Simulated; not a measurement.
The numbers below are computed, except where a source is named.
All-electron atom: Es XX in [Hg]. Code: a radial shooting solver on a logarithmic mesh with Libxc functionals. Model: scalar-relativistic Kohn-Sham, PBE, spin-unpolarised, spherical densities, point nucleus.

Radial electron density D(r) = 4 pi r^2 rho(r):

r (bohr)  D(r) (e/bohr)
0.002346          82.39
0.003104          103.8
0.004074          124.1
0.00539           140.2
0.007132          146.9
0.009362          142.6
0.01239           131.7
0.01639           127.8
0.02151           144.6
0.02846           179.0
0.03766           199.4
0.04983           181.0
0.06541           158.3
0.08654           177.7
0.1145            191.8
0.1503            146.0
0.1989            124.3
0.2631            143.9
0.3454            103.8
0.457             54.98
0.6046            44.93
0.8               27.57
1.05              9.742
1.389             1.886
1.838            0.1382
2.413          0.002451

D(r) has 4 maxima, at r = 0.00731, 0.0380, 0.107, 0.261 bohr, and minima at 0.0153, 0.0670, 0.187 bohr, inside which lie 1.81, 10.74, 30.10 electrons.

The run behind this took 0.17 s on one thread (processor not recorded).
